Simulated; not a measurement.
Calculated with an electronic-structure code (gas phase, PBE0-D4/def2-TZVP geometries, no zero-point term in ΔE). CCSD(T)/CBS is the MP2 limit (def2-TZVPP, def2-QZVPP) plus CCSD(T) − MP2 in def2-TZVPP, frozen cores. One conformer a species, not always the lowest.

`CCNC(C)(C)C` + `CC(C)C=O` → `CC(C)C(=O)C(C)(C)C` + `CCN`  (formal exchange of groups at a C–N bond)

```tsv
level	ΔE (kJ/mol)
MP2/def2-TZVPP	-52.5
SCS-MP2/def2-TZVPP	-49.2
SCS-MP2/def2-QZVPP	-49.6
HF/CBS(def2)	-42.3
```

(1) What does CCSD(T)/CBS give? (An estimate is asked.)

Largest T1 diagnostic among the species: 0.012.

Results:

(1) The program gave: -50.1 kJ/mol. The listed levels differ from it by -2.4, 0.9, 0.5, 7.8 kJ/mol.

In def2-TZVPP, CCSD(T) changes the Hartree–Fock value by −6.9 kJ/mol (the triples alone add −1.5 kJ/mol) and MP2 changes it by −10.0 kJ/mol. The D4 term adds −4.9 kJ/mol with B3LYP and −3.2 kJ/mol with PBE0; it sums over pairs of atoms, weighted by their polarisabilities, and B3LYP, whose exchange is more repulsive, gets the larger term.

B3LYP here is the variant with VWN-RPA as its local correlation; programs differ in this.

CCSD(T)/CBS has its own doubt, a few kJ/mol and more with outer-core shells, so smaller differences from it don't rank the levels.

Wall-clock times of runs on species here: PBE0-D4/def2-TZVP vibrational analysis (2 runs), 47 s to 2.2 min each. They ran on 2 to 4 threads of Intel Xeon Platinum 8375C (where recorded). Some shared hosts; development build.
